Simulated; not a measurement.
All-electron atom: Kr3+ in [Ar] 3d10 4s2 4p3. All-electron calculation, Dirac Kohn-Sham, PBE, spin-unpolarised, spherical densities, finite nucleus; open shells are shared between the two j in proportion to 2j + 1; Fermi nuclear charge, rms radius 4.1884 fm. Program: a radial shooting solver on a logarithmic mesh with Libxc functionals.

Normalised radial functions P(r) = r R(r) (large component), r in bohr:

```
   r/bohr * 3p1/2, o 3d3/2, + 3d5/2 (the largest magnitude, 1.48, reaches the edge; | marks zero, & curves that meet)
 0.005494                             &
 0.007269                             &*
 0.009541                             &*
  0.01252                             &*
  0.01644                             & *
  0.02175                             &  *
  0.02855                             &    *
  0.03747                             |&     *
  0.04919                             |&        *
  0.06508                             | &          *
  0.08542                             |   &          *
   0.1121                             |     &       *
   0.1472                             |         &
   0.1947                             |*             &
   0.2556                  *          |                   &
   0.3355       *                     |                      +o
   0.4404  *                          |                       &
   0.5827     *                       |                    o+
   0.7648             *               |               &
    1.004                     *       |         &
    1.318                          *  |    &
    1.743                            *| &
    2.288                             &
    3.004                             &
    3.943                             &
    5.217                             &
    6.847                             &
```

3p1/2: eigenvalue -240.89 eV, 1 radial node at r = 0.197 bohr, <r> = 0.533 bohr, 90 % of the charge inside 0.813 bohr. 3d3/2: eigenvalue -122.49 eV, 0 radial nodes, <r> = 0.551 bohr, 90 % of the charge inside 0.902 bohr. 3d5/2: eigenvalue -121.18 eV, 0 radial nodes, <r> = 0.555 bohr, 90 % of the charge inside 0.908 bohr.

Time and hardware: the run behind this took 0.16 s on one thread (processor not recorded).
